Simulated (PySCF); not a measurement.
Diatomics of B with the sixth-period p block

PBE0 with triple-zeta basis sets in PySCF, for the lowest determinant that a PBE0 search found; no spin–orbit coupling. De refers to high-spin ground-configuration atoms. A positive dipole means M(−)B(+).

```tsv
M	basis	state (unpaired electrons)	Re (Å)	ωe (cm⁻¹)	De (eV)	μ (D)
Pb	def2-TZVPP	quartet (σ ↑, π ↑↑)	2.244	513	2.58	-1.89
Bi	x2c-TZVPPall	triplet (σ ↑, π ↑)	2.124	638	2.27	-1.20
At	def2-TZVPP	singlet (closed shell)	2.227	542	3.44	-1.42
```

The shortest bond is that of BiB (2.124 Å), the longest that of BPb (2.244 Å). BAt is bound most strongly (3.44 eV) and BiB least (2.27 eV).

The rows differ in basis set, which adds steps of its own.

Relativity is treated differently too: Pb scalar-relativistic core potentials; Bi spin-free X2C; At scalar-relativistic core potentials.

The state changes along the series, so neighbouring rows are not always alike in their bonding.

Spin–orbit coupling is left out, which matters for elements this heavy, above all for dissociation energies. States were picked by a PBE0 search and need not be the measured ground states.
